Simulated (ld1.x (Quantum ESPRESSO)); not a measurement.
# bromine TM: all-electron and pseudo phase curves

| Property | Result |
| --- | --- |
| Element | Br |
| Generator | ld1.x (Quantum ESPRESSO) 7.5 |
| Type | norm-conserving Troullier–Martins (Kleinman–Bylander form) |
| Functional | LDA (PZ) |
| Relativity | scalar-relativistic |
| Frozen core | [Ne] 3s2 |
| Valence charge | 23 |
| Reference configuration | 3p6 3d10 4s1 4p6 |
| Partial waves | 4s (bound): rc 1.15 bohr; 3p (bound): rc 0.95 bohr; 3d (bound): rc 0.50 bohr |
| Local potential | all-electron potential smoothed inside 0.55 bohr (lloc = -1) |
| Core correction | none |

Occupied shells without a wave of their own: 4p. They enter only through the test configuration that unscreens the potential.

The phase is arctan(r·u′/u) with u = r·R(r), unwrapped; energies in Ry, scanned from -15 to 5 Ry. A pole is an energy at which the radial function vanishes at the test radius. The pseudo phase is shifted by a multiple of π to meet the all-electron one at the reference energy, and phase errors are pseudo minus all-electron; the curves can meet again beyond the range given. Levels narrower than the energy grid can be missing from the lists of poles.

**Question.** For each channel, where are the poles, and over which energies does the pseudopotential scatter like the atom?

**Answer.**

```csv
channel,radius (bohr),reference energy (Ry),"poles, all-electron","poles, pseudo",unbroken range about the reference energy with phases within 0.05 rad,phase error 1 Ry above the reference energy (rad)
s,1.25,-1.55,none,4.25,below 0.1,-0.015
p,1.25,-12.84,-12.45,-12.45,below 1.6,-0.000
d,1.25,-5.04,-4.38,-4.38,the whole range,+0.000
```

A Bessel basis up to 400 Ry misses an occupied level by 0.29 Ry, so cutoffs were not judged. Note: ghost state, extra bound levels that the all-electron valence spectrum of the same l lacks: s at -565.9 eV (other channels not judged).

Phases in the d channel:

| E (Ry) | all-electron | pseudo |
| --- | --- | --- |
| -15.00 | 1.353 | 1.353 |
| -14.52 | 1.349 | 1.349 |
| -14.04 | 1.344 | 1.344 |
| -13.56 | 1.339 | 1.339 |
| -13.08 | 1.334 | 1.334 |
| -12.60 | 1.328 | 1.328 |
| -12.12 | 1.321 | 1.321 |
| -11.64 | 1.314 | 1.314 |
| -11.16 | 1.306 | 1.306 |
| -10.68 | 1.298 | 1.298 |
| -10.20 | 1.288 | 1.288 |
| -9.72 | 1.276 | 1.276 |
| -9.24 | 1.262 | 1.262 |
| -8.76 | 1.245 | 1.245 |
| -8.28 | 1.224 | 1.224 |
| -7.80 | 1.196 | 1.196 |
| -7.32 | 1.156 | 1.156 |
| -6.84 | 1.092 | 1.093 |
| -6.36 | 0.972 | 0.972 |
| -5.88 | 0.654 | 0.654 |
| -5.40 | -0.463 | -0.462 |
| -4.92 | -1.316 | -1.316 |
| -4.44 | -1.555 | -1.554 |
| -3.96 | -1.657 | -1.657 |
| -3.48 | -1.717 | -1.717 |
| -3.00 | -1.759 | -1.759 |
| -2.52 | -1.792 | -1.792 |
| -2.04 | -1.821 | -1.821 |
| -1.56 | -1.848 | -1.848 |
| -1.08 | -1.874 | -1.874 |
| -0.60 | -1.901 | -1.900 |
| -0.12 | -1.929 | -1.928 |
| 0.36 | -1.960 | -1.959 |
| 0.84 | -1.994 | -1.993 |
| 1.32 | -2.033 | -2.032 |
| 1.80 | -2.079 | -2.077 |
| 2.28 | -2.133 | -2.131 |
| 2.76 | -2.200 | -2.196 |
| 3.24 | -2.282 | -2.278 |
| 3.72 | -2.386 | -2.380 |
| 4.20 | -2.520 | -2.512 |
| 4.68 | -2.691 | -2.681 |

The run behind this took 2.6 s of wall time on one thread (processor not recorded).
